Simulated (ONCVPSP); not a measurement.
## Varying the ONCV potential for Po

Base potential:

polonium, optimised norm-conserving Vanderbilt (ONCV), made with ONCVPSP 4.0.1 (LDA (Perdew-Wang 92), non-relativistic). Core [Kr] 4d10 4f14, reference 5s2 5p6 5d10 6s2 6p4. Waves: 5s+6s: rc 1.30 bohr, ncon 4, nbas 7, qcut 7.4 1/bohr, 2 projectors; 5p+6p: rc 1.65 bohr, ncon 4, nbas 7, qcut 9.5 1/bohr, 2 projectors; 5d: rc 1.10 bohr, ncon 3, nbas 8, qcut 9.8 1/bohr, 2 projectors, debl 0.5 Ha. Local part: polynomial inside 0.80 bohr (lpopt 5, dvloc0 0 Ha). Core correction: none.

In the d channel the program set the typed energies aside and used -1.386, 0.250 Ha.

All-electron outer shells of the reference configuration (LDA (PZ), non-relativistic, ld1.x):

| shell | level (eV) | outermost node (bohr) | outermost maximum (bohr) |
| --- | --- | --- | --- |
| 4d | -467.31 | 0.19 | 0.38 |
| 4f | -196.10 | – | 0.33 |
| 5s | -136.79 | 0.48 | 0.83 |
| 5p | -99.46 | 0.49 | 0.88 |
| 5d | -37.72 | 0.50 | 0.99 |
| 6s | -13.43 | 1.07 | 2.00 |
| 6p | -5.93 | 1.15 | 2.36 |

Cutoffs, loose and tight: the cutoffs (Ha) at which the residual kinetic energy of the hardest occupied pseudo-wave falls to 1 and 0.1 mHa per electron. They do not see the model core or the augmentation charge, which bear on the density cutoff. Test errors are all-electron minus pseudo excitation energies from the reference, over the configurations 5s2 5p6 5d10 6s2 6p3; 5s2 5p6 5d10 6s2 6p2; 5s2 5p6 5d10 6s2 6p1; 5s2 5p6 5d10 6s2 6p3.5. A dash means not determined; rows that change the core or the reference have their own tests.

A true bound ghost makes a file unfit for plane-wave use even where its test errors are small: the radial tests pick states by their node count and pass the ghost by.

| change | outcome | cutoff, loose | cutoff, tight | bound ghosts | GHOST(+) flags above zero | largest test error (meV) |
| --- | --- | --- | --- | --- | --- | --- |
| base | generated, projector energies reset by the program | 33 Ha | 72 Ha | s | p | -1.7 |
| s: qcut 4.3 | generated, projector energies reset by the program | 74 Ha | 101 Ha | s | p | -0.8 |
| s: qcut 7.6 | generated, projector energies reset by the program | 30 Ha | 70 Ha | s | p | -1.8 |
| s: qcut 8.3 | generated, projector energies reset by the program | 31 Ha | 47 Ha | s | p | -2.0 |
| s: qcut 10.2 | failed: ERROR pspot: first pseudo wave function has node, program will stop | – | – | – | – | – |
| s: qcut 10.9 | failed: ERROR pspot: first pseudo wave function has node, program will stop | – | – | – | – | – |

(1) What comes out with this change to the base: s: qcut 5.5?

(2) What comes out with this change to the base: s: qcut 6.6?

(3) What comes out with this change to the base: s: qcut 9.2?

Results:

(1) outcome: generated, projector energies reset by the program; cutoff, loose: 70 Ha; cutoff, tight: 88 Ha; bound ghosts: s; GHOST(+) flags above zero: p; largest test error (meV): -1.1.

(2) outcome: generated, projector energies reset by the program; cutoff, loose: 63 Ha; cutoff, tight: 81 Ha; bound ghosts: s; GHOST(+) flags above zero: p; largest test error (meV): -1.4.

(3) outcome: generated, projector energies reset by the program; cutoff, loose: 34 Ha; cutoff, tight: 46 Ha; bound ghosts: s; GHOST(+) flags above zero: p; largest test error (meV): -2.2.

Reading the sweep of the qcut of the s channel (base included, trends over the rows without a ghost): Bound ghosts are found at 4.3, 5.5, 6.6, 7.4, 7.6, 8.3, 9.2 1/bohr. Every judged row has one, so this setting neither creates nor removes them. The generation fails at 10.2, 10.9 1/bohr.

Time and hardware: 9 timed runs behind this (2 unconverged or failed) lasted 0.17 to 5 s of wall time each (median 4.9 s), on one thread (processor not recorded).
